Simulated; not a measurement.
Values are calculated unless marked as measured or tabulated.
All-electron atom: Th34+ in [Kr] 4d10 4f10.

Code: a radial shooting solver on a logarithmic mesh with Libxc functionals. Model: scalar-relativistic Kohn-Sham, exchange-only LDA, spin-polarised, spherical densities, point nucleus; open shells are filled with parallel spins first (spin-orbit coupling, left out, can overturn this in heavy ions).

Energy parts (Ry):
part                    energy
total              -51669.9648
kinetic             60467.6276
electron-nucleus  -125717.2164
Hartree             14355.3163
exchange             -775.6922

Orbitals (lengths in bohr, moments of r in powers of bohr):
| orbital | occ. | eigenvalue (Ry) | <r> |
|---|---|---|---|
| 1s down | 1 | -8168.214 | 0.01409 |
| 1s up | 1 | -8168.213 | 0.01409 |
| 2s up | 1 | -1582.912 | 0.05920 |
| 2s down | 1 | -1582.888 | 0.05920 |
| 2p up | 3 | -1338.274 | 0.05486 |
| 2p down | 3 | -1338.253 | 0.05486 |
| 3s up | 1 | -458.1126 | 0.1525 |
| 3s down | 1 | -457.7097 | 0.1524 |
| 3p up | 3 | -389.7537 | 0.1561 |
| 3p down | 3 | -389.3338 | 0.1560 |
| 3d up | 5 | -328.7983 | 0.1417 |
| 3d down | 5 | -328.4659 | 0.1416 |
| 4s up | 1 | -172.2395 | 0.3243 |
| 4s down | 1 | -171.6585 | 0.3246 |
| 4p up | 3 | -149.1451 | 0.3452 |
| 4p down | 3 | -148.5990 | 0.3455 |
| 4d up | 5 | -125.6613 | 0.3523 |
| 4d down | 5 | -125.1240 | 0.3528 |
| 4f up | 7 | -101.2754 | 0.3369 |
| 4f down | 3 | -100.6715 | 0.3376 |

The highest occupied level is 4f down at -1369.7 eV. The density falls to 0.001 e/bohr^3 at r = 1.08 bohr. Spin moment in Bohr magnetons: 4. For comparison, the ionisation energy in NIST's Atomic Spectra Database is 1380 eV (theoretical). In exact Kohn-Sham theory the highest level is minus the ionisation energy, but local and semilocal functionals leave it too shallow, through self-interaction and a potential that decays too fast; potentials with the right tail come closer.

Timing: the run behind this needed 0.23 s on one thread (processor not recorded).
